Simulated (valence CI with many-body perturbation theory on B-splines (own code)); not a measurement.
# Which ion has this spectrum?

A relativistic CI+MBPT calculation for an atom or ion with 5 electrons gives these levels (eV):

```
  J  Parity      E     g
1/2     odd      0  0.51
1/2    even    450  1.86
3/2     odd  14031  1.24
3/2    even  14268  1.55
5/2    even  14297  1.22
3/2    even  14463  0.91
1/2    even  14471  1.27
3/2     odd  14914  1.24
5/2    even  28347  1.36
1/2    even  28567  1.84
3/2    even  28571  1.12
3/2     odd  28829  1.39
5/2     odd  28836  1.09
1/2     odd  28964  0.51
```

The energies are calculated, and their last digits are not significant.

(1) Which is it?
A. Lv111+
B. Nh108+
C. Ts112+
D. Fl109+

Answers

(1) A. Lv111+, ground level (2s^2 2p1/2) J=1/2.

The calculation behind this took 1.8 min of wall time on one thread of Arm Neoverse V1. The host was shared with other jobs.
